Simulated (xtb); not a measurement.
HO3S, charge -1, singlet, geometry from GFN2-xTB (a state made from the parent by changing its charge); GFN1-xTB run with xtb 6.7.1.

The xtb input:
```
$ xtb mol.xyz --gfn 1 --chrg -1 --json

# file mol.xyz
5

O     -0.30337657     1.37094129     0.14916757
S     -0.22682072    -0.02602722    -0.35122204
O     -0.98528832    -0.96344190     0.49967529
O      1.51716200    -0.40113072    -0.00777511
H      1.80115449     0.36548603     0.49101065
```

The log (banner, timings and long lists left out):

```
   ID    Z sym.   atoms
    1    8 O      1, 3, 4
    2   16 S      2
    3    1 H      5

           -------------------------------------------------
          |                Calculation Setup                |
           -------------------------------------------------

           -------------------------------------------------
          |                 G F N 1 - x T B                 |
           -------------------------------------------------

          ...................................................
          :                      SETUP                      :
          :.................................................:
          :  # basis functions                  24          :
          :  # atomic orbitals                  23          :
          :  # shells                           11          :
          :  # electrons                        26          :
          :  # halogen bonds                     0          :
          :  max. iterations                   250          :
          :  Hamiltonian                  GFN1-xTB          :
          :  restarted?                      false          :
          :  GBSA solvation                  false          :
          :  PC potential                    false          :
          :  electronic temp.          300.0000000     K    :
          :  accuracy                    1.0000000          :
          :  -> integral cutoff          0.2500000E+02      :
          :  -> integral neglect         0.1000000E-07      :
          :  -> SCF convergence          0.1000000E-05 Eh   :
          :  -> wf. convergence          0.2000000E-04 e    :
          :  Broyden damping             0.4000000          :
          :  net charge                         -1          :
          :  unpaired electrons                  0          :
          ...................................................

 iter      E             dE          RMSdq      gap      omega  full diag
   1    -18.5677084 -0.185677E+02  0.791E+00    6.22       0.0  T
   2    -18.5623909  0.531743E-02  0.403E+00    5.51       1.0  T
   3    -18.4556456  0.106745E+00  0.421E+00    6.68       1.0  T
   4    -18.5923313 -0.136686E+00  0.273E-01    5.95       1.0  T
   5    -18.5932181 -0.886798E-03  0.584E-02    5.88       1.0  T
   6    -18.5932148  0.328639E-05  0.435E-02    5.90       1.0  T
   7    -18.5932326 -0.177696E-04  0.206E-02    5.89       2.2  T
   8    -18.5932370 -0.445760E-05  0.524E-03    5.89       8.5  T
[...]
         :: total energy             -18.535011916059 Eh    ::
[...]
        13        2.0000           -0.2160621              -5.8793 (HOMO)
        14                          0.0003886               0.0106 (LUMO)
        15                          0.0606505               1.6504
        16                          0.0965982               2.6286
        17                          0.1302624               3.5446
        18                          0.2230123               6.0685
        19                          0.2448094               6.6616
        20                          0.2743159               7.4645
        21                          0.6107033              16.6181
        22                          0.7557416              20.5648
        23                          1.2167276              33.1088
      -------------------------------------------------------------
                  HL-Gap            0.2164507 Eh            5.8899 eV
             Fermi-level           -0.1078368 Eh           -2.9344 eV

  Mulliken/CM5 charges         n(s)   n(p)   n(d)
     1O    -0.57445 -0.61803   1.749  4.825  0.000
     2S     0.46241  0.54969   1.837  2.922  0.779
     3O    -0.54850 -0.58864   1.744  4.804  0.000
     4O    -0.64147 -0.82644   1.747  4.894  0.000
     5H     0.30201  0.48342   0.698  0.000  0.000

Wiberg/Mayer (AO) data.
largest (>0.10) Wiberg bond orders for each atom

 ---------------------------------------------------------------------------
     #   Z sym  total        # sym  WBO       # sym  WBO       # sym  WBO
 ---------------------------------------------------------------------------
     1   8 O    1.927 --     2 S    1.709     3 O    0.124
     2  16 S    4.309 --     3 O    1.757     1 O    1.709     4 O    0.836
     3   8 O    1.961 --     2 S    1.757     1 O    0.124
     4   8 O    1.890 --     5 H    0.904     2 S    0.836
     5   1 H    0.935 --     4 O    0.904
 ---------------------------------------------------------------------------

Topologies differ in total number of bonds
Writing topology from bond orders to xtbtopo.mol

 dipole moment from electron density (au)
     X       Y       Z
   0.4957   0.3895  -0.5940  total (Debye):    2.202

           -------------------------------------------------
          | TOTAL ENERGY              -18.535011916059 Eh   |
          | GRADIENT NORM               0.031624521954 Eh/α |
          | HOMO-LUMO GAP               5.889924589472 eV   |
           -------------------------------------------------

normal termination of xtb
```
